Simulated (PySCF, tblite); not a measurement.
C3H12FNSi2.
Atom-mapped SMILES: `[CH3:1][NH:2][CH2:3][C@@H:4]([SiH3:5])[SiH2:6][F:7]` (hydrogens: H8, H9, H10 on C1; H11 on N2; H12, H13 on C3; H14 on C4; H15, H16, H17 on Si5; H18, H19 on Si6)

Cartesian coordinates in Å at the GFN2-xTB level; atoms count from 1:
```
atom  x, y, z in Å
C1     2.5380   -0.7839    0.5783
N2     1.2807   -0.6877   -0.1344
C3     0.5836    0.5744    0.0394
C4    -0.8283    0.3723   -0.4962
Si5   -1.2662   -1.4240   -0.0058
Si6   -2.0301    1.7006    0.0966
F7    -1.3741    3.1457   -0.2249
H8     2.3403   -0.7136    1.6482
H9     2.9938   -1.7509    0.3722
H10    3.2495    0.0083    0.3051
H11    1.4380   -0.8456   -1.1256
H12    1.0981    1.4242   -0.4385
H13    0.5467    0.7754    1.1145
H14   -0.7896    0.4092   -1.5899
H15   -2.7338   -1.5372   -0.0894
H16   -0.7130   -2.4036   -0.9388
H17   -0.8763   -1.6851    1.3752
H18   -2.1882    1.7189    1.5438
H19   -3.2790    1.7119   -0.6492
```

Method used: PBE0/def2-SVPD in PySCF (dipole) on a GFN2-xTB geometry, gas phase.

Take the most abundant isotopes and a rigid rotor. The values belong to one conformer with, in the numbering `[CH3:1][NH:2][CH2:3][C@@H:4]([SiH3:5])[SiH2:6][F:7]`, C1–N2–C3–C4 -167°, N2–C3–C4–Si5 36°, C3–C4–Si6–F7 52°.

What are A, B and C (cm⁻¹)?

Ia = 212.84, Ib = 500.44, Ic = 672.73 u·Å²; 505379 MHz·u·Å²/I gives 2374, 1010 and 751.2 MHz, that is A = 0.07920, B = 0.03369, C = 0.02506 cm⁻¹.

What kind of rotor is it?

An asymmetric top; Ray's κ = -0.681.

What does the inertial defect say?

Not planar: Δ = Ic − Ia − Ib = -40.54 u·Å². For a rigid frame Δ = −2 Σ m c², so Σ m c² = 20.27 u·Å² lies off the ab plane: 13.39 from hydrogen and 6.89 from heavier atoms. The atom farthest from that plane is 1.68 Å away.

Give the other two planar moments, Paa and Pbb, and the rms extents of the mass along the axes.

Paa = Σ m a² = (Ib + Ic − Ia)/2 = 480.17 and Pbb = Σ m b² = (Ia + Ic − Ib)/2 = 192.57 u·Å². With the mass M = 137.05 u, the rms extents √(P/M) along a, b and c are 1.87, 1.19, 0.38 Å.

List the rotational levels J(Ka,Kc) to J = 5 (K).

Above 0(0,0), as E/k:
J = 1: 1(0,1) 0.085, 1(1,1) 0.150, 1(1,0) 0.162
J = 2: 2(0,2) 0.252, 2(1,2) 0.307, 2(1,1) 0.344, 2(2,1) 0.540, 2(2,0) 0.542
J = 3: 3(0,3) 0.499, 3(1,3) 0.541, 3(1,2) 0.615, 3(2,2) 0.794, 3(2,1) 0.802, 3(3,1) 1.153, 3(3,0) 1.153
J = 4: 4(0,4) 0.823, 4(1,4) 0.851, 4(1,3) 0.974, 4(2,3) 1.131, 4(2,2) 1.153, 4(3,2) 1.494, 4(3,1) 1.495, 4(4,1) 1.994, 4(4,0) 1.994
J = 5: 5(0,5) 1.219, 5(1,5) 1.237, 5(1,4) 1.419, 5(2,4) 1.550, 5(2,3) 1.598, 5(3,3) 1.921, 5(3,2) 1.925, 5(4,2) 2.420, 5(4,1) 2.420, 5(5,1) 3.062, 5(5,0) 3.062
Those of J = 1 are B + C, A + C and A + B.

Predict some low-J microwave lines.

The dipole components are |μa| = 2.06 D, |μb| = 0.67 D, |μc| = 0.59 D. Intensities carry the squares of the components, which stand as 1.00 : 0.11 : 0.08 (a : b : c). Some lines, for components of 0.1 D or more:

```json
{"type": "a", "branch": "Q", "J(Ka,Kc)": "3(1,2) ← 3(1,3)", "MHz": "1549", "lower level (cm⁻¹)": "0.376"}
{"type": "a", "branch": "R", "J(Ka,Kc)": "2(1,2) ← 1(1,1)", "MHz": "3264", "lower level (cm⁻¹)": "0.104"}
{"type": "a", "branch": "R", "J(Ka,Kc)": "2(0,2) ← 1(0,1)", "MHz": "3489", "lower level (cm⁻¹)": "0.059"}
{"type": "b", "branch": "R", "J(Ka,Kc)": "3(0,3) ← 2(1,2)", "MHz": "4014", "lower level (cm⁻¹)": "0.213"}
{"type": "a", "branch": "R", "J(Ka,Kc)": "3(1,3) ← 2(1,2)", "MHz": "4876", "lower level (cm⁻¹)": "0.213"}
{"type": "a", "branch": "R", "J(Ka,Kc)": "3(0,3) ← 2(0,2)", "MHz": "5153", "lower level (cm⁻¹)": "0.175"}
{"type": "c", "branch": "R", "J(Ka,Kc)": "2(1,1) ← 1(0,1)", "MHz": "5404", "lower level (cm⁻¹)": "0.059"}
{"type": "c", "branch": "R", "J(Ka,Kc)": "3(1,2) ← 2(0,2)", "MHz": "7564", "lower level (cm⁻¹)": "0.175"}
{"type": "b", "branch": "R", "J(Ka,Kc)": "3(2,1) ← 2(1,2)", "MHz": "10317", "lower level (cm⁻¹)": "0.213"}
{"type": "b", "branch": "R", "J(Ka,Kc)": "3(3,1) ← 2(2,0)", "MHz": "12739", "lower level (cm⁻¹)": "0.377"}
```

Estimate the classical rotational partition function at 10 K, 50 K and 298.15 K.

Point group C1, symmetry number σ = 1; q = (√π/σ)·√((kT/h)³/(ABC)), k/h = 20836.6 MHz/K: 3970 at 10 K, 44400 at 50 K, 647000 at 298.15 K.

Its GFN2-xTB frequencies are all real (lowest 44 cm⁻¹). Zero-point vibration and centrifugal distortion are left out. A rigid rotor knows nothing of inversion at nitrogen or internal rotation, which can split or shift real lines. Quadrupole hyperfine structure (14N) is left out.

Wall time with 19 atoms in the input: TDDFT PBE0/def2-SVPD in PySCF, 1.9 min, on one thread of Arm Neoverse N1. The hosts were shared with other jobs, which can slow a run.
